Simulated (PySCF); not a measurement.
**Property card for `C=C/C=C/C(=C)CCl`**

C7H9Cl.
Numbering: `[CH2:1]=[CH:2]/[CH:3]=[CH:4]/[C:5](=[CH2:6])[CH2:7][Cl:8]` (hydrogens: H9, H10 on C1; H11 on C2; H12 on C3; H13 on C4; H14, H15 on C6; H16, H17 on C7)

Among its groups: C=C double bond and C–Cl bond.

GFN2-xTB geometry:

```
Point group of the GFN2-xTB geometry                  : C1
Rotational constants A, B, C of the GFN2-xTB geometry : 2.395, 0.978, 0.733 GHz
```

**wB97X-D/def2-SVPD ground state and vertical TDDFT (core frozen in the response) (PySCF)**

```
Dipole moment                                                     : 1.87 D
HOMO energy                                                       : -8.11 eV
LUMO energy                                                       : 0.07 eV
HOMO–LUMO gap                                                     : 8.18 eV
Lowest singlet excitation                                         : 4.91 eV (253 nm, f = 0.936)
Strongest line among the 8 lowest singlet transitions             : S1 at 4.91 eV (253 nm, f = 0.936)
Lowest triplet excitation (Tamm–Dancoff)                          : 2.68 eV
Static isotropic polarisability                                   : 112.5 au
Electronic spatial extent ⟨r²⟩ about the centre of nuclear charge : 1538 bohr²
```

Monoisotopic mass from the formula: 128.0393 u.

The principal polarisabilities are 70.8, 94.2 and 172.6 au; their mean is the isotropic value. In wavenumbers S1 is 39600 cm⁻¹ (1 eV = 8065.54 cm⁻¹). The vertical singlet–triplet gap S1 − T1 is 2.23 eV (TDDFT singlet less Tamm–Dancoff triplet; S1: HOMO→LUMO, weight 0.97; T1: HOMO→LUMO, weight 0.91). The polarisability is 16.68 Å³ as a volume (1 au = 0.148185 Å³), or 1.65 au for each of the 68 electrons. S1 lies 3.27 eV below the HOMO–LUMO gap; its leading configuration is HOMO→LUMO, weight 0.97. With B = h/(8π²I), that is 505.379 GHz u Å² over I, the principal moments of inertia are 211.0, 516.9 and 689.3 u Å² (most abundant isotopes). The rotational constants make it an asymmetric top with κ = (2B − A − C)/(A − C) = -0.71, nearer the prolate limit (−1).

Geometry: GFN2-xTB, one conformer, isolated molecule.

Shape of the structure used: `[CH2:1]=[CH:2]/[CH:3]=[CH:4]/[C:5](=[CH2:6])[CH2:7][Cl:8]`: C1–C2–C3–C4 180°, C3–C4–C5–C6 -178°, C4–C5–C7–Cl8 -72°.

The TDDFT wB97X-D/def2-SVPD run behind this (17 atoms in its input) took 57 s of wall time on one thread of AMD EPYC 7R43, with a peak memory of 1.1 GiB. The host was shared, so the time is rough.
